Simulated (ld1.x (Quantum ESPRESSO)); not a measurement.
**PBEsol ultrasoft dataset for W (Z = 74), fully relativistic all-electron reference.**

ld1.x (Quantum ESPRESSO) 7.5 was run on this input:

```
&input
   title='W', zed=74., rel=2, dft='PBESOL', iswitch=3,
   config='[Xe] 4f14 5d3 6s0 6p0', rel_dist='average',
   nld=7, rlderiv=2.55, eminld=-10.0, emaxld=5.0, deld=0.04
 /
 &inputp
   pseudotype=3, tm=.true., lloc=-2, rcloc=2.20,
   nlcc=.true., rcore=1.00,
   file_pseudopw='W.UPF', file_wfcaegen='ae.wfc', file_wfcncgen='nc.wfc', file_beta='beta', file_chi='chi', file_wfcusgen='us.wfc'
 /
8
5S  1  0   2.00   0.00  1.80  2.20  0.0
6S  2  0   0.00   0.00  1.80  2.20  0.0
5P  2  1   6.00   0.00  1.60  1.95  0.0
6P  3  1   0.00   0.00  1.60  1.95  0.0
5D  3  2   3.00   0.00  1.80  2.35  0.0
5D  3  2   0.00  -1.95  1.80  2.35  0.0
4F  4  3  14.00   0.00  1.00  1.10  0.0
4F  4  3   0.00  -2.90  1.00  1.10  0.0
 &test
   configts(1)='4f14 5s2 5p6 5d3 6s0 6p0'
 /
```

Command:

```bash
ld1.x < W.in > W.out
```

Output (shortened: banner, matrices, multipoles, cross overlaps and the repeated all-electron block are left out):

```
[... start of the log left out ...]
       Setting wfc to zero for this iteration
       (This warning will only be printed once per wavefunction)

       Zero norm: self consistency problem; state:  1 (l=  3, j=2.5)
       Zero norm: self consistency problem; state:  2 (l=  3, j=3.5)
       Zero norm: self consistency problem; state:  3 (l=  0, j=0.5)
       Zero norm: self consistency problem; state:  4 (l=  1, j=0.5)
       Zero norm: self consistency problem; state:  5 (l=  1, j=1.5)

       Warning: n=3, l=2 expected 0 nodes, found 1
       Setting wfc to zero for this iteration
       (This warning will only be printed once per wavefunction)

       Zero norm: self consistency problem; state:  6 (l=  2, j=1.5)
       Zero norm: self consistency problem; state:  7 (l=  2, j=2.5)
       Zero norm: self consistency problem; state:  1 (l=  3, j=2.5)
       Zero norm: self consistency problem; state:  2 (l=  3, j=3.5)
       Zero norm: self consistency problem; state:  3 (l=  0, j=0.5)
       Zero norm: self consistency problem; state:  4 (l=  1, j=0.5)
       Zero norm: self consistency problem; state:  5 (l=  1, j=1.5)
       Zero norm: self consistency problem; state:  6 (l=  2, j=1.5)
       Zero norm: self consistency problem; state:  7 (l=  2, j=2.5)
       Zero norm: self consistency problem; state:  1 (l=  3, j=2.5)
       Zero norm: self consistency problem; state:  2 (l=  3, j=3.5)
       Zero norm: self consistency problem; state:  3 (l=  0, j=0.5)
       Zero norm: self consistency problem; state:  4 (l=  1, j=0.5)
       Zero norm: self consistency problem; state:  5 (l=  1, j=1.5)
       Zero norm: self consistency problem; state:  6 (l=  2, j=1.5)
       Zero norm: self consistency problem; state:  7 (l=  2, j=2.5)

 %%%%%%%%%%%%%%%%%%%%%%%%%%%%%%%%%%%%%%%%%%%%%%%%%%%%%%%%%%%%%%%%%%%%%%%%%%%%%%
     Error in routine run_pseudo (1):
     Errors in PS-KS equation
 %%%%%%%%%%%%%%%%%%%%%%%%%%%%%%%%%%%%%%%%%%%%%%%%%%%%%%%%%%%%%%%%%%%%%%%%%%%%%%

     stopping ...
```

The run stopped because the pseudo-atom solver did not find the valence states with the expected number of nodes, which is the usual sign of a ghost state.

The run took about 1.2 s on one core of a shared server CPU.
